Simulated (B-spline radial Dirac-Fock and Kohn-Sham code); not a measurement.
## How the binding energies of Bk⁵⁸⁺ add up

System: berkelium as Bk⁵⁸⁺ in the configuration [Kr] 4d3; nuclear rms radius 5.8153 fm (A = 247).

Level of theory: Dirac-Fock ΔSCF + Breit + QED; an atomic code on a B-spline grid. The model has no electron correlation. Energies are counted from the vacuum level.

All terms are in eV, carry their sign (relaxation lowers the binding energy) and add up to the binding energy; ⟨r⟩ is the mean radius of the orbital in the initial state.

```
subshell  −ε (Koopmans)  relaxation    Gaunt  retardation  self-energy  vacuum polarisation  binding energy  ⟨r⟩ (bohr)
      1s       135846.1      -70.84  -645.09        63.39      -424.97               115.02        134883.6       0.013
      2s        28744.2      -28.45   -82.66         6.75       -72.27                19.03         28586.6       0.052
   2p1/2        27860.2      -34.27  -136.05        12.26        -8.37                 2.72         27696.5       0.042
   2p3/2        22852.4      -27.59   -84.37        20.42        -6.78                -0.54         22753.6       0.053
      3s         9787.3       -7.26   -18.49         1.66       -17.46                 4.62          9750.3       0.134
   3p1/2         9393.9       -8.37   -29.41         2.27        -2.52                 0.74          9356.6       0.125
   3p3/2         8177.4       -6.47   -18.17         4.56        -1.95                -0.17          8155.2       0.144
   3d3/2         7579.4       -8.68   -13.43         1.32         1.00                -0.19          7559.4       0.124
   3d5/2         7340.4       -7.93    -9.75         1.45         0.41                -0.18          7324.4       0.129
      4s         4563.0       -1.10    -6.18         0.67        -5.70                 1.51          4552.2       0.271
   4p1/2         4375.7       -1.25    -9.47         0.82        -0.81                 0.25          4365.3       0.266
   4p3/2         3973.7       -0.96    -5.91         1.63        -0.65                -0.06          3967.7       0.293
      4d         3668.6       -1.06    -3.46         0.61         0.19                -0.06          3664.8       0.287
```

For the deepest level, K (1s), the Breit terms make up -0.431 % of the binding energy, QED -0.230 % and orbital relaxation -0.053 %.

Spin-orbit splittings: 2p 4942.9 eV, 3p 1201.4 eV, 3d 235.0 eV, 4p 397.5 eV.

Going to the tabulated ground configuration of the next ion removes an electron from N4,5 (4d), computed at 3664.8 eV. NIST lists 3709 ± 6 eV as the ionisation energy of this species (theoretical), +44.22 eV from the computed value. Where a p, d or f shell is open in either ion the computed value averages over both j values and all terms, while the table refers to the lowest levels; that difference holds spin-orbit splitting (largest in heavy or highly charged ions), term energies where several electrons share open shells, and correlation, and it can reach 10 % or more.
